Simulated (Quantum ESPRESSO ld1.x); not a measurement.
Ionisation ladder of cadmium, from Cd42+ to Cd47+. Each ion is in the ground configuration listed by NIST, and IE = E(next ion) - E(this ion), with E = 0 for the bare nucleus. Method: Dirac Kohn-Sham, LDA (Slater exchange, VWN5 correlation), spin-unpolarised, spherical densities, point nucleus; open shells fill j = l - 1/2 first; computed with ld1.x of Quantum ESPRESSO 7.5.

Cd42+: configuration [He] 2s2 2p2; IE, Delta-SCF (eV) 6892.8; <r> HOMO (bohr) 0.105; IE, NIST (eV) 6869; kind semi-emp.; error (eV) +23.8
Cd43+: configuration [He] 2s2 2p1; IE, Delta-SCF (eV) 7112.7; <r> HOMO (bohr) 0.104; IE, NIST (eV) 7109; kind semi-emp.; error (eV) +3.7
Cd44+: configuration [He] 2s2; IE, Delta-SCF (eV) 7426.4; <r> HOMO (bohr) 0.123; IE, NIST (eV) 7414; kind semi-emp.; error (eV) +12.4
Cd45+: configuration [He] 2s1; IE, Delta-SCF (eV) 7596.5; <r> HOMO (bohr) 0.123; IE, NIST (eV) 7608.0; kind theory; error (eV) -11.4
Cd46+: configuration [He]; IE, Delta-SCF (eV) 31541; <r> HOMO (bohr) 0.0302; IE, NIST (eV) 31451.1; kind theory; error (eV) +89.9
Cd47+: configuration 1s1; IE, Delta-SCF (eV) 32241; <r> HOMO (bohr) 0.0300; IE, NIST (eV) 32341.6; kind theory; error (eV) -100.6

Reference values: NIST Atomic Spectra Database (exp. = measured, semi-emp. = semi-empirical, theory = theoretical value adopted there). The ionisation energy per charge of the ion left behind rises most, in proportion, at Cd46+ ([He]), from 165.14 to 671.08 eV. Against the entries that are not theoretical the mean signed error is +0.2 % and the largest +0.3 %. Spin polarisation and multiplet splitting are left out, so open shells lie too high by an amount that depends on their filling. Nuclear size, the Breit interaction and QED, all absent here, shift the 1s and 2s values of heavy ions.

Beside tabulated values, note that spin-unpolarised runs miss the spin-polarisation part of the exchange energy of open shells.

Run times: 6 timed runs behind this took 1.1 to 1.5 s of wall time each (median 1.4 s), on one thread (processor not recorded).
